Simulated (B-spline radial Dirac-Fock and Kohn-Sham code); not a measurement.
# Characteristic X-ray lines: Mt¹⁵⁺

System: the Mt¹⁵⁺ ion, [Rn] 5f8 (tabulated as the ground configuration, which this calculation does not bear out).

Model: ΔSCF Dirac-Fock with Breit, self-energy and vacuum polarisation, finite nucleus, configuration average. Program: an atomic code on a B-spline grid. A line energy is the difference of two single-hole energies; the list is a selection of electric-dipole transitions between resolved j subshells. Correlation energy is missing from these numbers.

```csv
line,energy (keV),wavelength (Å)
K-P3,177.335,0.069915
K-P2,177.284,0.069935
K-O3,176.907,0.070084
K-O2,176.729,0.070155
Kβ2' (K-N3),175.443,0.070669
Kβ2'' (K-N2),174.812,0.070924
Kβ1 (K-M3),170.427,0.072749
Kβ3 (K-M2),168.207,0.073709
Kα1 (K-L3),151.767,0.081694
Kα2 (K-L2),142.593,0.086950
L1-P3,35.809,0.34624
L1-P2,35.758,0.34673
```
